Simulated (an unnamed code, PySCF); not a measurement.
Here is a job for PySCF.
```python
from pyscf import gto, scf

mol = gto.Mole()
mol.atom = '''
    C     2.018992   -0.191536   -0.054440
    N     0.740083    0.431569    0.145771
    C     0.150993    1.013939   -1.031023
    C    -1.351483    1.021640   -0.757167
    C    -1.557382   -0.302166   -0.035183
    C    -0.285429   -0.442119    0.812023
    O     0.082980   -1.563523    1.345880
    H     2.831873    0.547716   -0.004420
    H     2.099908   -0.723172   -1.024026
    H     2.129662   -0.923216    0.748247
    H     0.358338    0.412161   -1.945330
    H     0.549190    2.027942   -1.215972
    H    -1.595673    1.852430   -0.090900
    H    -1.937897    1.124057   -1.677089
    H    -2.458995   -0.304528    0.588263
    H    -1.674977   -1.124738   -0.771470
'''
mol.basis = 'sto-3g'
mol.charge = -1
mol.spin = 1
mol.verbose = 4
mol.build()

mf = scf.UHF(mol)
mf.kernel()
```

**Question.** Give the equivalent unnamed-code input.

**Answer.** This is not unique; one that fits is 
Unnamed-code input:
```yaml
crystal:
  periodic: [false, false, false]
  atoms:
    - {symbol: C, position_ang: [2.01899196, -0.19153583, -0.05444017]}
    - {symbol: N, position_ang: [0.74008315, 0.43156942, 0.14577118]}
    - {symbol: C, position_ang: [0.15099314, 1.01393866, -1.03102301]}
    - {symbol: C, position_ang: [-1.35148295, 1.02163977, -0.75716708]}
    - {symbol: C, position_ang: [-1.55738155, -0.30216647, -0.03518349]}
    - {symbol: C, position_ang: [-0.28542871, -0.44211900, 0.81202335]}
    - {symbol: O, position_ang: [0.08297955, -1.56352252, 1.34588012]}
    - {symbol: H, position_ang: [2.83187306, 0.54771606, -0.00442029]}
    - {symbol: H, position_ang: [2.09990754, -0.72317226, -1.02402647]}
    - {symbol: H, position_ang: [2.12966212, -0.92321581, 0.74824741]}
    - {symbol: H, position_ang: [0.35833796, 0.41216057, -1.94533011]}
    - {symbol: H, position_ang: [0.54919047, 2.02794250, -1.21597205]}
    - {symbol: H, position_ang: [-1.59567252, 1.85242952, -0.09089989]}
    - {symbol: H, position_ang: [-1.93789699, 1.12405680, -1.67708930]}
    - {symbol: H, position_ang: [-2.45899469, -0.30452787, 0.58826347]}
    - {symbol: H, position_ang: [-1.67497655, -1.12473787, -0.77146962]}
basis:
  gaussian:
    orbitals: STO-3G
hamiltonian:
  xc: hf
total_charge: -1
magnetization: {spin_polarized: true, initial_magnetization: 1}
accuracy: high
```

Both were run: PySCF gave -319.641484 Eh and the unnamed code -319.641484 Eh, 0.000 mEh apart.
